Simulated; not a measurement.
Values are calculated unless marked as measured or tabulated.
All-electron atom: Rn+ in [Hg] 6p5 (the NIST ground configuration).

Level of theory: Dirac Kohn-Sham, PBE, spin-unpolarised, spherical densities, point nucleus; open shells are shared between the two j in proportion to 2j + 1; speed of light set to 102.777 atomic units (0.75 times the physical value, a model run) (a radial shooting solver on a logarithmic mesh with Libxc functionals).

Energy parts (eV):
total: -704908.46
kinetic: 1094575.48
electron-nucleus: -2042011.71
Hartree: 255459.07
exchange-correlation: -12931.29

Orbitals (lengths in bohr, moments of r in powers of bohr):
| orbital | occ. | eigenvalue (eV) | <1/r> | small-component weight |
|---|---|---|---|---|
| 1s1/2 | 2 | -113471.0 | 155.1 | 2.23e-01 |
| 2s1/2 | 2 | -22185.35 | 41.23 | 5.42e-02 |
| 2p1/2 | 2 | -21222.46 | 40.65 | 5.42e-02 |
| 2p3/2 | 4 | -14496.07 | 21.75 | 3.94e-02 |
| 3s1/2 | 2 | -5449.150 | 13.74 | 1.81e-02 |
| 3p1/2 | 2 | -5053.220 | 13.48 | 1.80e-02 |
| 3p3/2 | 4 | -3512.139 | 8.609 | 1.36e-02 |
| 3d3/2 | 4 | -2989.567 | 8.471 | 1.34e-02 |
| 3d5/2 | 6 | -2755.813 | 7.826 | 1.26e-02 |
| 4s1/2 | 2 | -1331.717 | 5.490 | 6.47e-03 |
| 4p1/2 | 2 | -1162.942 | 5.309 | 6.26e-03 |
| 4p3/2 | 4 | -770.0908 | 3.709 | 4.61e-03 |
| 4d3/2 | 4 | -543.2164 | 3.496 | 4.22e-03 |
| 4d5/2 | 6 | -490.6544 | 3.269 | 3.91e-03 |
| 4f5/2 | 6 | -206.3017 | 2.940 | 3.26e-03 |
| 4f7/2 | 8 | -194.6336 | 2.859 | 3.14e-03 |
| 5s1/2 | 2 | -269.7794 | 2.232 | 1.93e-03 |
| 5p1/2 | 2 | -208.1744 | 2.078 | 1.74e-03 |
| 5p3/2 | 4 | -125.5286 | 1.526 | 1.19e-03 |
| 5d3/2 | 4 | -54.0461 | 1.252 | 8.41e-04 |
| 5d5/2 | 6 | -46.4114 | 1.168 | 7.51e-04 |
| 6s1/2 | 2 | -39.2635 | 0.8482 | 4.03e-04 |
| 6p1/2 | 1.66667 | -23.9028 | 0.7149 | 2.94e-04 |
| 6p3/2 | 3.33333 | -13.8321 | 0.5105 | 1.60e-04 |

The highest occupied level is 6p3/2 at -13.832 eV. The density falls to 0.001 e/bohr^3 at r = 4.27 bohr.

Timing: the run behind this needed 0.25 s on one thread (processor not recorded).
